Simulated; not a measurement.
The radon ion Rn27+, 59 electrons, occupied as [Kr] 4d10 4f13.

Calculated with a radial shooting solver on a logarithmic mesh with Libxc functionals: scalar-relativistic Kohn-Sham, SCAN, spin-polarised, spherical densities, finite nucleus; open shells are filled with parallel spins first (spin-orbit coupling, left out, can overturn this in heavy ions); meta-GGA in the generalised Kohn-Sham scheme; Fermi nuclear charge, rms radius 5.6915 fm.

Energy parts (Ry):
part                        energy
total                  -46456.5644
kinetic                 53311.8427
electron-nucleus      -113179.6920
Hartree                 14195.7192
exchange-correlation     -784.4342

Orbitals (lengths in bohr, moments of r in powers of bohr):
| orbital | occ. | eigenvalue (Ry) | <r> | <r^2> |
|---|---|---|---|---|
| 1s down | 1 | -7309.023 | 0.01504 | 0.0003153 |
| 1s up | 1 | -7309.023 | 0.01504 | 0.0003153 |
| 2s up | 1 | -1379.341 | 0.06321 | 0.004746 |
| 2s down | 1 | -1379.336 | 0.06321 | 0.004746 |
| 2p up | 3 | -1178.316 | 0.05797 | 0.004115 |
| 2p down | 3 | -1178.312 | 0.05797 | 0.004114 |
| 3s up | 1 | -380.5842 | 0.1628 | 0.03034 |
| 3s down | 1 | -380.5086 | 0.1628 | 0.03033 |
| 3p up | 3 | -323.4131 | 0.1656 | 0.03182 |
| 3p down | 3 | -323.3286 | 0.1656 | 0.03181 |
| 3d up | 5 | -268.5778 | 0.1503 | 0.02641 |
| 3d down | 5 | -268.5049 | 0.1503 | 0.02640 |
| 4s up | 1 | -131.2888 | 0.3528 | 0.1402 |
| 4s down | 1 | -131.1337 | 0.3529 | 0.1402 |
| 4p up | 3 | -112.2219 | 0.3750 | 0.1593 |
| 4p down | 3 | -112.0741 | 0.3752 | 0.1594 |
| 4d up | 5 | -91.22921 | 0.3872 | 0.1719 |
| 4d down | 5 | -91.08207 | 0.3874 | 0.1721 |
| 4f up | 7 | -68.56981 | 0.3813 | 0.1686 |
| 4f down | 6 | -68.40883 | 0.3816 | 0.1690 |

The highest occupied level is 4f down at -930.75 eV. The density falls to 0.001 e/bohr^3 at r = 1.24 bohr. The spin density at the nucleus is -13.92 e/bohr^3 (1s -0.01, 2s -3.20, 3s -23.66, 4s 12.94).

Empty levels of this run are not shown, since the potential may be unsettled where no density lies.

Run time: the calculation behind this took 0.19 s of wall time on one thread (processor not recorded).
